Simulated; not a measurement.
A set of 12 reactions (redistribution), with CCSD(T)/CBS values in kJ/mol:

```json
{"reaction": "`C[CH2][Al]([F])[SiH3]` + `C[SiH2][SiH](O)F` → `C[SiH2][Al]([F])[SiH3]` + `CC[SiH](O)F`", "ΔE": "-22.0"}
{"reaction": "`[SiH3][O][InH][Br]` + `[OH][GeH2][O][SiH3]` → `[SiH3][O][InH][O][SiH3]` + `[OH][GeH2][Br]`", "ΔE": "53.9"}
{"reaction": "`[NH]=[Mo](=[NH])([F])[Cl]` + `[CH3][Al]1[CH2][O]1` → `[CH3][Mo](=[NH])(=[NH])[F]` + `[Cl][Al]1[CH2][O]1`", "ΔE": "-13.5"}
{"reaction": "`[CH3][AlH][S]CF` + `BCBr` → `[CH3][AlH][Br]` + `BCSCF`", "ΔE": "-54.9"}
{"reaction": "`B[SiH2][CH2][GeH3]` + `C[C@H]1C[Si@H]1Cl` → `B[C@H]1C[Si@H]1Cl` + `C[SiH2][CH2][GeH3]`", "ΔE": "-119.5"}
{"reaction": "`BN(C)[SiH2]Cl` + `[NH2][GeH2][CH2][SiH3]` → `B[CH2][GeH2][NH2]` + `CN([SiH3])[SiH2]Cl`", "ΔE": "69.4"}
{"reaction": "`F[SiH2][AlH][Cl]` + `CO[SiH](Cl)C#N` → `N#C[SiH](Cl)[SiH2]F` + `C[O][AlH][Cl]`", "ΔE": "-25.6"}
{"reaction": "`B[SiH](N)P` + `FBS` → `B[SiH](N)F` + `PBS`", "ΔE": "-15.8"}
{"reaction": "`[NH2][Al]1[CH2][O]1` + `C[NH][AlH][Cl]` → `[Cl][Al]1[CH2][O]1` + `C[NH][AlH][NH2]`", "ΔE": "14.3"}
{"reaction": "`[CH3][Sn-]1[O]C(C(F)(F)F)=CC(C(F)(F)F)=[O+]1` + `[CH3][Mg][OH]` → `[CH3][Sn][OH]` + `[CH3][Mg-]1[O]C(C(F)(F)F)=CC(C(F)(F)F)=[O+]1`", "ΔE": "-50.6"}
{"reaction": "`FB(Cl)O[SiH3]` + `COBS` → `COB(F)O[SiH3]` + `SBCl`", "ΔE": "-11.3"}
{"reaction": "`O=C([SiH3])[SiH](O)Cl` + `CO[SiH](C)O` → `CO[Si@@H](O)[Si@@H](O)Cl` + `CC(=O)[SiH3]`", "ΔE": "28.7"}
```

Computed with an electronic-structure code on PBE0-D4/def2-TZVP structures; ΔE is electronic, products minus reactants. CBS: MP2 limit from def2 TZ/QZ plus the TZ coupled-cluster correction, frozen cores. This one scheme is used for every species. Functionals use def2-TZVPP. B3LYP here is the variant with VWN-RPA as its local correlation; programs differ in this. def2 core potentials past Kr. For Br, Ge, In, Mg, Mo, Sn outer-core shells are correlated without core-valence functions, which leaves a few kJ/mol of doubt a bond. Scalar relativity is left out up to krypton. Each species was taken in one conformer, which may not be the lowest. Close contacts that the SMILES don't draw, and that count in the energies: Br···B 2.32 Å in `BCBr`.

Task: Give the mean, mean absolute and largest difference (level minus CCSD(T)/CBS, kJ/mol) for: PBE-D4, r2SCAN-D4, PBE0-D4, B3LYP-D4, ωB97M-V, B2PLYP, r2SCAN, PBE0, B3LYP, HF/def2-TZVPP, SCS-MP2/def2-TZVPP, HF/def2-QZVPP, MP2/def2-QZVPP, CCSD/CBS(def2). (Estimate.)

Result: The calculation gave: 
```tsv
level	mean	mean absolute	largest
PBE-D4	3.7	7.6	33.7
r2SCAN-D4	1.2	4.1	19.4
PBE0-D4	1.7	4.4	23.0
B3LYP-D4	0.6	2.4	7.2
ωB97M-V	1.1	2.9	8.6
B2PLYP	0.3	2.5	9.4
r2SCAN	1.0	4.2	18.7
PBE0	1.3	5.1	20.4
B3LYP	-0.3	4.0	-10.4
HF/def2-TZVPP	-6.7	13.4	-50.2
SCS-MP2/def2-TZVPP	0.2	2.2	-8.1
HF/def2-QZVPP	-6.9	13.5	-51.7
MP2/def2-QZVPP	1.3	3.8	13.5
CCSD/CBS(def2)	-1.6	2.8	-10.0
```

The largest T1 diagnostic in the set is 0.022, for `[CH3][Mo](=[NH])(=[NH])[F]` (customary mark 0.02).

CCSD(T)/CBS is a level of theory with its own doubt, and the functionals carry their triple-zeta basis error, so these figures describe this set and don't rank the functionals.

Wall times of runs on species here (5 to 19 atoms): PBE-D4/def2-TZVPP single point (47 runs), 0.65 to 15 s each on 2 to 11 threads, plus one NVIDIA H100 GPU for 5 of the runs; B3LYP-D4/def2-TZVPP single point (47 runs), 0.9 to 15 s each on 2 to 11 threads, plus one NVIDIA H100 GPU for 5 of the runs; B97M-V/def2-TZVPP single point (35 runs), 1.7 to 22 s each on 2 to 11 threads, plus one NVIDIA H100 GPU for 2 of the runs; CCSD(T)/def2-QZVPP single point (5 runs), 9 s to 5.5 min each on 2 threads, plus one NVIDIA H100 GPU for 3 of the runs; PBE0-D4/def2-TZVP relaxation (47 runs), 3.8 s to 2.2 min each on 2 to 11 threads, plus one NVIDIA H100 GPU for 6 of the runs; PBE0-D4/def2-TZVP vibrational analysis (33 runs), 15 s to 8 min each on 2 to 4 threads, plus one NVIDIA H100 GPU for one of the runs. They ran on various AMD EPYC, Arm Neoverse and Intel Xeon processors (where recorded). Some hosts and some GPUs were shared, and the program was a development build.
